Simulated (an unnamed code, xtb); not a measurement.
One start relaxed at several levels (xtb for GFN2-xTB, else the unnamed code in def2-TZVP; the unnamed code runs restricted): C2H9FSi2 (intended: SMILES C[C@@H]([SiH3])[SiH2]F), every atom displaced at random, sigma 0.10 A.

```xyz
14

C     -1.4486     0.1313     0.0398
C     -0.3221    -0.4794    -0.4127
Si     0.7615     1.1064    -0.9693
Si     0.5932    -1.1084     0.9992
F      0.8562    -0.1143     2.3901
H     -1.4665     1.0007     0.8855
H     -2.0968     0.6571    -0.7324
H     -2.1760    -0.7551     0.3077
H     -0.2850    -1.0170    -1.3905
H      2.2321     0.5926    -1.4654
H      1.0375     1.9733     0.5357
H      0.4359     1.9696    -2.0914
H     -0.0448    -2.2159     1.2137
H      1.9232    -1.7413     0.6898
```
Charge 0, spin multiplicity 1.

Bonds are judged by distance (1.2 times the sum of covalent radii, 1.32 for bridging hydrogen, 1.5 where pieces are held stiffly; atoms across a flat four-ring of two O, N, S or halogen bridges, and doubly bridged s-block atoms, are not joined).

| level | first stationary point | lowering from it (kcal/mol) | final structure | point group | C–C bonds (Å) | C–Si bonds (Å) | F–Si bonds (Å) | lowest mode (cm⁻¹) | rough cost (core-s, shared machine) |
|---|---|---|---|---|---|---|---|---|---|
| GFN2-xTB | minimum | 0.0 | same bonds | C1 | 1.532 | 1.898 to 1.910 | 1.613 | 52 | - |
| PBE | minimum | 0.0 | same bonds | C1 | 1.546 | 1.872 to 1.896 | 1.624 | 44 | 400 |
| B3LYP (VWN5) | minimum | 0.0 | same bonds | C1 | (withheld) | (withheld) | (withheld) | 46 | 900 |

Task: Estimate the withheld B3LYP (VWN5) entries.

Result: 
- B3LYP (VWN5), C–C bonds (Å): 1.548
- B3LYP (VWN5), C–Si bonds (Å): 1.867 to 1.892
- B3LYP (VWN5), F–Si bonds (Å): 1.612
